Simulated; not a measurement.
The numbers below are computed, except where a source is named.
Neutral darmstadtium, 110 electrons, occupied as [Rn] 5f14 6d9 7s1 (a chosen configuration; the ground configuration is not known).

Level of theory: scalar-relativistic Kohn-Sham, exchange-only r2SCAN, spin-polarised, spherical densities, finite nucleus; open shells are filled with parallel spins first (spin-orbit coupling, left out, can overturn this in heavy ions); meta-GGA in the generalised Kohn-Sham scheme; Fermi nuclear charge, rms radius 6.05 fm (estimated from 0.836 A^(1/3) + 0.57 fm) (a radial shooting solver on a logarithmic mesh with Libxc functionals).

Energy parts (eV):
total: -1215608.32
kinetic: 1584218.53
electron-nucleus: -3218093.39
Hartree: 435993.81
exchange: -17727.26

Orbitals (lengths in bohr, moments of r in powers of bohr; <r^-3> diverges for s and p1/2):
| orbital | occ. | eigenvalue (eV) | <1/r> | <r^-3> |
|---|---|---|---|---|
| 1s up | 1 | -183102.5 | 178.5 | - |
| 1s down | 1 | -183102.5 | 178.5 | - |
| 2s up | 1 | -36980.37 | 42.19 | - |
| 2s down | 1 | -36980.32 | 42.19 | - |
| 2p up | 3 | -28144.83 | 30.61 | 106500 |
| 2p down | 3 | -28144.79 | 30.61 | 106500 |
| 3s up | 1 | -9873.759 | 15.11 | - |
| 3s down | 1 | -9873.745 | 15.11 | - |
| 3p up | 3 | -7504.498 | 11.97 | 27850 |
| 3p down | 3 | -7504.483 | 11.97 | 27850 |
| 3d up | 5 | -6004.614 | 10.80 | 2504 |
| 3d down | 5 | -6004.583 | 10.80 | 2504 |
| 4s up | 1 | -2793.808 | 6.605 | - |
| 4s down | 1 | -2793.763 | 6.605 | - |
| 4p up | 3 | -2024.972 | 5.434 | 8030 |
| 4p down | 3 | -2024.934 | 5.434 | 8030 |
| 4d up | 5 | -1451.200 | 4.863 | 679.7 |
| 4d down | 5 | -1451.153 | 4.863 | 679.7 |
| 4f up | 7 | -911.0222 | 4.502 | 158.8 |
| 4f down | 7 | -910.9761 | 4.502 | 158.8 |
| 5s up | 1 | -705.8504 | 3.097 | - |
| 5s down | 1 | -705.7467 | 3.097 | - |
| 5p up | 3 | -453.7711 | 2.558 | 2222 |
| 5p down | 3 | -453.6786 | 2.558 | 2221 |
| 5d up | 5 | -246.3944 | 2.184 | 165.9 |
| 5d down | 5 | -246.2952 | 2.184 | 165.9 |
| 6s up | 1 | -118.8357 | 1.389 | - |
| 6s down | 1 | -118.5463 | 1.392 | - |
| 5f up | 7 | -55.4062 | 1.730 | 27.26 |
| 5f down | 7 | -55.2370 | 1.732 | 27.31 |
| 6p up | 3 | -53.3327 | 1.058 | 410.3 |
| 6p down | 3 | -52.6593 | 1.065 | 416.2 |
| 7s up | 1 | -8.0320 | 0.4841 | - |
| 7s down | 0 | -5.9735 | 0.4707 | - |
| 6d up | 5 | -5.4673 | 0.6719 | 14.81 |
| 6d down | 4 | -4.0089 | 0.6791 | 15.37 |

The highest occupied level is 6d down at -4.009 eV. The configuration is held as typed, so some empty levels lie below it. Spin moment in Bohr magnetons: 2. The electron density at the nucleus is 3.361e+07 e/bohr^3 (large components only).

Timing: the calculation behind this took 0.36 s on one thread (processor not recorded).
